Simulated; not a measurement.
Species: Ac27+. Configuration: [Kr] 4d10 4f14 5s2 (the NIST ground configuration). Calculated with a radial shooting solver on a logarithmic mesh with Libxc functionals: scalar-relativistic Kohn-Sham, exchange-only LDA, spin-polarised, spherical densities, point nucleus.

Normalised radial functions P(r) = r R(r), r in bohr:

r               4p       4d      4f
0.0007295   0.0058   0.0000  0.0000
0.0009499   0.0088   0.0000  0.0000
0.001227    0.0133   0.0001  0.0000
0.001598    0.0204   0.0002  0.0000
0.002064    0.0307   0.0003  0.0000
0.002688    0.0467   0.0007  0.0000
0.003472    0.0698   0.0013  0.0000
0.004521    0.1049   0.0027  0.0000
0.005839    0.1540   0.0053  0.0000
0.007543    0.2229   0.0102  0.0001
0.009822    0.3192   0.0202  0.0003
0.01269     0.4385   0.0383  0.0007
0.01652     0.5820   0.0728  0.0019
0.02134     0.7199   0.1318  0.0047
0.02779     0.8150   0.2338  0.0115
0.0359      0.7915   0.3874  0.0267
0.04674     0.5640   0.6081  0.0608
0.06038     0.1032   0.8590  0.1282
0.07799    -0.5199   1.0688  0.2541
0.1016     -1.0630   1.0927  0.4744
0.1312     -1.1066   0.7636  0.7908
0.1708     -0.3991   0.0007  1.1917
0.2207      0.7805  -0.9523  1.5517
0.2873      1.7697  -1.7001  1.7348
0.3712      1.9099  -1.8210  1.6178
0.4833      1.3049  -1.3483  1.2193
0.6243      0.5861  -0.7001  0.7221
0.8064      0.1619  -0.2386  0.3106
1.05        0.0229  -0.0452  0.0832
1.356       0.0016  -0.0045  0.0131
1.766       0.0000  -0.0002  0.0009

4p: eigenvalue -1613.0 eV, 2 radial nodes at r = 0.0632, 0.187 bohr, <r> = 0.359 bohr, 90 % of the charge inside 0.517 bohr. 4d: eigenvalue -1306.5 eV, 1 radial node at r = 0.171 bohr, <r> = 0.371 bohr, 90 % of the charge inside 0.547 bohr. 4f: eigenvalue -977.46 eV, 0 radial nodes, <r> = 0.364 bohr, 90 % of the charge inside 0.560 bohr.

The run behind this took 0.26 s (wall time) on one thread (processor not recorded).
